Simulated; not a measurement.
All-electron atom: Hf in [Xe] 4f14 5d1.75 6s2 7s0.25 (fractional occupations, a model configuration). Calculated with a radial shooting solver on a logarithmic mesh with Libxc functionals: scalar-relativistic Kohn-Sham, PBE, spin-polarised, spherical densities, point nucleus; open shells are filled with parallel spins first (spin-orbit coupling, left out, can overturn this in heavy ions).

Local quantities along the radius. ELF = 1/(1 + alpha^2) is the electron localisation function; alpha = (tau - tau_W)/tau_unif compares the Pauli kinetic energy density with that of the uniform gas (summed over spins); 4 pi r^2 rho is in e/bohr. tau is taken from the large components.

| r (bohr) | ELF | alpha | 4 pi r^2 rho |
|---|---|---|---|
| 0.001168 | 0.999 | 0.02399 | 8.696 |
| 0.001648 | 0.999 | 0.02630 | 14.56 |
| 0.002325 | 0.999 | 0.03044 | 23.68 |
| 0.003279 | 0.999 | 0.03786 | 37.00 |
| 0.004625 | 0.997 | 0.05173 | 54.63 |
| 0.006524 | 0.994 | 0.08001 | 74.57 |
| 0.009277 | 0.979 | 0.1475 | 91.77 |
| 0.01309 | 0.906 | 0.3225 | 98.04 |
| 0.01846 | 0.620 | 0.7836 | 92.02 |
| 0.02604 | 0.338 | 1.401 | 87.01 |
| 0.03673 | 0.468 | 1.066 | 102.9 |
| 0.05181 | 0.726 | 0.6149 | 128.8 |
| 0.07308 | 0.638 | 0.7533 | 122.5 |
| 0.1039 | 0.343 | 1.384 | 100.6 |
| 0.1466 | 0.616 | 0.7899 | 116.5 |
| 0.2068 | 0.674 | 0.6952 | 101.3 |
| 0.2916 | 0.257 | 1.701 | 59.91 |
| 0.4114 | 0.643 | 0.7459 | 69.99 |
| 0.5803 | 0.638 | 0.7526 | 53.34 |
| 0.8186 | 0.351 | 1.359 | 24.31 |
| 1.164 | 0.520 | 0.9611 | 13.47 |
| 1.642 | 0.454 | 1.097 | 5.908 |
| 2.316 | 0.201 | 1.995 | 2.117 |
| 3.267 | 0.453 | 1.100 | 1.077 |
| 4.608 | 0.446 | 1.114 | 0.3807 |
| 6.5 | 0.017 | 7.497 | 0.07074 |
| 9.169 | 0.143 | 2.444 | 0.02969 |
| 13.04 | 0.996 | 0.06007 | 0.01926 |
| 18.39 | 1.000 | 0.001651 | 0.004755 |
| 25.94 | 1.000 | 0.00004755 | 0.0002882 |

On this mesh the ELF has minima near r = 0.026, 0.10, 0.29, 0.82, 2.3, 7.8 bohr, which separate the shells, and maxima near 0.062 (0.73), 0.17 (0.72), 0.49 (0.71), 1.4 (0.56), 3.9 (0.55).

Self-consistent cycle (total energy in hartree, residual of the potential): 1: -15072.10765, 7e+00; 2: -15077.41967, 3e+00; 3: -15078.19739, 9e-01; 4: -15078.16779, 5e-01; 5: -15078.19645, 2e-01; 6: -15078.20447, 1e-01; 7: -15078.20761, 5e-02; 8: -15078.20804, 3e-03; 9: -15078.20804, 2e-03; 10: -15078.20804, 2e-03; 11: -15078.20804, 9e-05; 12: -15078.20804, 2e-04; 13: -15078.20804, 3e-06; 14: -15078.20804, 2e-06; 15: -15078.20804, 8e-07; 16: -15078.20804, 3e-07; 17: -15078.20804, 2e-07; 18: -15078.20804, 9e-08; 19: -15078.20804, 5e-08; 20: -15078.20804, 3e-08; 21: -15078.20804, 2e-08; 22: -15078.20804, 5e-09.

Run time: the calculation behind this took 0.46 s of wall time on one thread (processor not recorded).
